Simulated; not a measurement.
Results of a calculation; reference values are marked as such.
As II, 32 electrons, occupied as [Ar] 3d10 4s2 5p2 (not the ground configuration).

Level of theory: scalar-relativistic Kohn-Sham, PBE, spin-polarised, spherical densities, point nucleus; open shells are filled with parallel spins first (a radial shooting solver on a logarithmic mesh with Libxc functionals).

Energy parts (eV):
part                       energy
total                  -61486.118
kinetic                 62672.284
electron-nucleus      -147547.065
Hartree                 25647.557
exchange-correlation    -2258.895

Orbitals (lengths in bohr, moments of r in powers of bohr; r(90%) holds 90 % of the orbital's charge):
orbital,occ.,eigenvalue (eV),<r^4>,r(90%),<r>
1s up,1,-11742.03,0.00001999,0.0813,0.04550
1s down,1,-11742.00,0.00001999,0.0813,0.04550
2s up,1,-1508.858,0.004070,0.314,0.2027
2s down,1,-1508.847,0.004069,0.314,0.2027
2p up,3,-1325.804,0.002972,0.289,0.1772
2p down,3,-1325.783,0.002972,0.289,0.1772
3s up,1,-212.2605,0.2727,0.893,0.5981
3s down,1,-212.2263,0.2725,0.893,0.5981
3p up,3,-155.6283,0.3437,0.946,0.6168
3p down,3,-155.5880,0.3432,0.946,0.6167
3d up,5,-62.5037,0.7416,1.13,0.6736
3d down,5,-62.4449,0.7384,1.13,0.6730
4s up,1,-32.6711,18.95,2.57,1.756
4s down,1,-32.5038,19.48,2.60,1.767
4p up,0,-21.2923,39.49,3.10,2.068
4p down,0,-21.2551,39.17,3.12,2.081
5s up,0,-9.2020,679.0,6.27,4.464
5p up,2,-6.7197,1211,7.25,5.128

The highest occupied level is 5p up at -6.720 eV. The configuration is held as typed, so some empty levels lie below it. Summed over all electrons, <r^2> = 75.25 bohr^2, which gives a Langevin (diamagnetic) susceptibility term of -59.6 x 10^-6 cm^3/mol. Spin moment in Bohr magnetons: 2.

Timing: the run behind this took 0.3 s (wall time) on one thread (processor not recorded).
